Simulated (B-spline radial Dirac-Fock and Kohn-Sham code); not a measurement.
**Md⁺: N4-O23O23 lines in intermediate coupling**

System: the Md⁺ ion, [Rn] 5f12 7s2 (not the ground configuration).

Calculated with a B-spline atomic structure program, using Dirac-Fock energy differences between relaxed states, corrected for Breit and QED terms. The two-hole levels come from diagonalising the Coulomb interaction among the jj configurations; intensities are independent-particle Coulomb rates. Kinetic energies are from the vacuum level. Correlation and solid-state effects are left out. Open outer shells are spectators and are not coupled to the holes.

```tsv
kinetic energy (eV)	J	leading jj holes (weight)	leading LS term (weight)	intensity (%)
287.3	0	O2O2 (1.00)	³P0 (0.64)	22.4
391.4	2	O2O3 (1.00)	¹D2 (0.69)	58.5
394.5	1	O2O3 (1.00)	³P1 (1.00)	1.9
489.6	0	O3O3 (1.00)	¹S0 (0.64)	1.5
495.9	2	O3O3 (1.00)	³P2 (0.69)	15.7
```

The strongest line, by its leading LS label ¹D2, lies at 391.4 eV. The mean weight of the leading component is 1.00 in jj and 0.73 in LS coupling, so jj labels describe these levels better.
